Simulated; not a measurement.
Results of a calculation; reference values are marked as such.
Question: Spin polarisation of the 3p5 shell in the argon ion Ar+. Start: [Ne] 3s2 3p(up 2.5, down 2.5); electrons of 3p are moved from spin down to spin up, other shells keep equal spins. Level of theory: scalar-relativistic Kohn-Sham, r2SCAN, spin-polarised, spherical densities, finite nucleus; meta-GGA in the generalised Kohn-Sham scheme; Fermi nuclear charge, rms radius of each element as measured or else 0.836 A^(1/3) + 0.57 fm (a radial shooting solver on a logarithmic mesh with Libxc functionals). Estimate the energy gained and the exchange splitting at a moment of 1 Bohr magnetons.

Answer: At moment 1 the spin-polarisation energy is -0.348 eV and the 3p exchange splitting 1.393 eV, that is 1.393 eV per Bohr magneton; E = -I m^2/4 would give I = 1.390 eV.

Of two timed runs behind this, the shorter took 0.12 s of wall time and the longer 0.14 s, on one thread (processor not recorded).
